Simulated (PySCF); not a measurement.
# Excitation energy of Rn²⁺ by level of theory

Rn²⁺ [Xe] 4f14 5d10 6s2 6p4 (3P) → Rn²⁺ [Xe] 4f14 5d10 6s1 6p5 (3P), as a difference of total energies. Calculation: PySCF 2.14, in x2c-TZVPPall; scalar relativity by spin-free X2C-1e. Correlated levels: valence: [Xe] 4f14 5d10 frozen. The calculations carry no spin-orbit coupling.

```json
{"method": "UHF", "excitation energy (cm⁻¹)": "133590"}
{"method": "MP2 (valence)", "excitation energy (cm⁻¹)": "125720"}
{"method": "SCS-MP2 (valence)", "excitation energy (cm⁻¹)": "124540"}
{"method": "CCSD (valence)", "excitation energy (cm⁻¹)": "114540"}
{"method": "CCSD(T) (valence)", "excitation energy (cm⁻¹)": "110800"}
```

Spin-orbit coupling is strong in these open shells (close to jj coupling). The scalar numbers leave it out and a first-order estimate fails, so it can dominate the gap to the real levels.

The coupled-cluster amplitudes are large for the upper state (T1 above 0.03 or a double amplitude above 0.15), so a single reference is strained.
